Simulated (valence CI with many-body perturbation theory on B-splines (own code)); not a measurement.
Ds46+: one-electron terms

Computed by valence CI with perturbative core correlation (CI+MBPT): four valence electrons over a frozen Dirac-Fock core [Kr] 4d10 4f14, radial functions for each j: 11 s, 11 p, 10 d, 8 f, 5 g, 2 h, with the one-electron correlation potential Σ1 (screened to all orders), the two-electron term Σ2, the three-electron term Σ3, Breit, model QED; selected single and double excitations, second order for the rest, scaled by the run's own slope (own B-spline code, finite nucleus).

The last digits are not significant, and no measured levels were compared; by estimate large intervals hold to a few tenths of a per cent, small ones and those within an open d or f shell to about a per cent. The list stops below the first excitations out of the core. The start configuration was taken from a lighter ion of the sequence.

These are the spectroscopic orbitals of the CI (the correlating ones are not listed), shaped by the core and the other valence electrons. h is the expectation value of the core's Dirac-Fock operator, without the valence repulsion; Σ1 is computed up to l = 3 at one energy for each symmetry, that of its lowest orbital but kept below the first core excitation, so for empty shells it is not the orbital's own correlation shift; Breit and QED include the response of the core.

| Orbital | h (hartree) | Σ1 (cm⁻¹) | Breit (cm⁻¹) | QED (cm⁻¹) | ⟨r⟩ (bohr) |
| --- | --- | --- | --- | --- | --- |
| 5s1/2 | -87.857 | -28486 | 23749 | 17139 | 0.4391 |
| 6s1/2 | -54.409 | -10062 | 10977 | 8072 | 0.7099 |
| 7s1/2 | -37.126 | -4914 | 5898 | 4441 | 1.045 |
| 8s1/2 | -26.971 | -2833 | 3596 | 2722 | 1.442 |
| 9s1/2 | -20.485 | -1798 | 2358 | 1791 | 1.903 |
| 10s1/2 | -16.088 | -1218 | 1631 | 1241 | 2.428 |
| 5p1/2 | -83.838 | -29346 | 35976 | 3646 | 0.4424 |
| 6p1/2 | -52.337 | -10395 | 16745 | 1719 | 0.7216 |
| 7p1/2 | -35.928 | -5164 | 9018 | 964 | 1.062 |
| 8p1/2 | -26.216 | -3003 | 5556 | 596 | 1.466 |
| 9p1/2 | -19.98 | -1918 | 3669 | 395 | 1.934 |
| 10p1/2 | -15.734 | -1305 | 2551 | 275 | 2.466 |
| 5p3/2 | -74.67 | -20334 | 14788 | 3691 | 0.4999 |
| 6p3/2 | -47.816 | -8060 | 7247 | 1830 | 0.7925 |
| 7p3/2 | -33.341 | -4209 | 4907 | 1054 | 1.147 |
| 8p3/2 | -24.594 | -2518 | 3081 | 663 | 1.565 |
| 9p3/2 | -18.895 | -1638 | 2063 | 445 | 2.047 |
| 10p3/2 | -14.973 | -1130 | 1449 | 313 | 2.593 |
| 5d3/2 | -68.586 | -18974 | 12659 | -499 | 0.5079 |
| 6d3/2 | -44.606 | -7957 | 6388 | -239 | 0.8138 |
| 7d3/2 | -31.445 | -4297 | 3742 | -136 | 1.181 |
| 8d3/2 | -23.381 | -2622 | 2383 | -85.0 | 1.611 |
| 9d3/2 | -18.073 | -1729 | 1612 | -56.8 | 2.106 |
| 5d5/2 | -66.993 | -17245 | 8457 | 144 | 0.5218 |
| 6d5/2 | -43.785 | -7361 | 4255 | 84.3 | 0.8303 |
| 7d5/2 | -30.961 | -3999 | 2558 | 53.0 | 1.200 |
| 8d5/2 | -23.072 | -2448 | 1626 | 35.2 | 1.634 |
| 9d5/2 | -17.863 | -1618 | 1099 | 24.4 | 2.131 |
| 5f5/2 | -59.629 | -15971 | 4736 | -673 | 0.5272 |
| 6f5/2 | -39.971 | -7050 | 2561 | -355 | 0.8520 |
| 7f5/2 | -28.714 | -3889 | 1529 | -212 | 1.238 |
| 8f5/2 | -21.633 | -2407 | 990 | -137 | 1.688 |
| 5f7/2 | -59.176 | -15160 | 2540 | -370 | 0.5325 |
| 6f7/2 | -39.727 | -6667 | 1302 | -193 | 0.8581 |
| 7f7/2 | -28.566 | -3669 | 770 | -114 | 1.246 |
| 8f7/2 | -21.536 | -2269 | 491 | -73.4 | 1.697 |
| 5g7/2 | -52.241 |  | 1374 | -194 | 0.5198 |
| 6g7/2 | -36.285 |  | 725 | -133 | 0.8608 |
| 7g7/2 | -26.559 |  | 409 | -87.9 | 1.263 |
| 5g9/2 | -52.159 |  | 218 | -101 | 0.5216 |
| 6g9/2 | -36.221 |  | 76.1 | -74.2 | 0.8632 |
| 7g9/2 | -26.514 |  | 31.5 | -49.4 | 1.266 |
| 6h9/2 | -34.815 |  |  |  | 0.8139 |
| 6h11/2 | -34.791 |  |  |  | 0.8148 |

Among the shells of the start configuration 5s2 5p2, Σ1 is largest in size for 5p1/2, where it is 0.16 % of h.

Lowest root of each symmetry, sizes in configuration state functions:

```
J  Parity  Roots  Reference  Variational  Second order  Change by selected CI (cm⁻¹)  Change by second order (cm⁻¹)
0    even      2         46         4806         49310                         -6483                             -2
1    even      2        102        13489        101647                         -5229                             -8
2    even      2        148        14056        174948                         -5496                            -10
1     odd      2        115        14302        137322                         -6395                             -9
2     odd      2        150        17075        164214                         -5566                            -14
```

Cost: the run behind this took 91 s of wall time on one thread of Arm Neoverse V1. The host was shared with other jobs.
